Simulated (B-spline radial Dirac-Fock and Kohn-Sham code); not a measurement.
## Two-hole binding energies of Rf⁷⁵⁺

System: the Rf⁷⁵⁺ ion, configuration [Ar] 3d10 4s1 (predicted ground configuration).

Model: Dirac-Fock (average of configuration) total-energy differences with a finite nucleus, the Breit interaction including its frequency dependence, and self-energy and vacuum-polarisation corrections. Program: a B-spline atomic structure program. U is the two-hole binding energy less the two single-hole energies, the effective repulsion of the holes after relaxation. Each two-hole energy is an average over J within one jj subconfiguration.

```csv
holes,E(a) (eV),E(b) (eV),E(ab) (eV),U (eV)
1s⁻¹ 2p1/2⁻¹,162291.9,35352.9,198580.2,935.5
1s⁻¹ 2p3/2⁻¹,162291.9,28207.4,191128.3,629.0
1s⁻¹ 3p1/2⁻¹,162291.9,12792.9,175432.9,348.1
1s⁻¹ 3p3/2⁻¹,162291.9,11000.3,173562.3,270.1
1s⁻¹ 3d3/2⁻¹,162291.9,10381.7,172941.4,267.9
1s⁻¹ 3d5/2⁻¹,162291.9,10045.2,172589.1,252.1
2s⁻¹ 2p1/2⁻¹,36323.3,35352.9,72175.0,498.8
2s⁻¹ 2p3/2⁻¹,36323.3,28207.4,64960.7,430.0
2p3/2⁻²,28207.4,28207.4,56877.8,463.1
2p1/2⁻¹ 3p3/2⁻¹,35352.9,11000.3,46597.9,244.6
2p1/2⁻¹ 3d3/2⁻¹,35352.9,10381.7,45994.1,259.5
2p3/2⁻¹ 3d3/2⁻¹,28207.4,10381.7,?,?
3p1/2⁻¹ 3p3/2⁻¹,12792.9,11000.3,23979.1,185.8
3p3/2⁻²,11000.3,11000.3,22177.1,176.4
```

**Question.** Give the missing two-hole energy and U.

**Answer.** E(ab) = 38847.8 eV and U = 258.8 eV.

Values without a named source are computed, but for edge energies of neutral atoms, which are taken from tables.
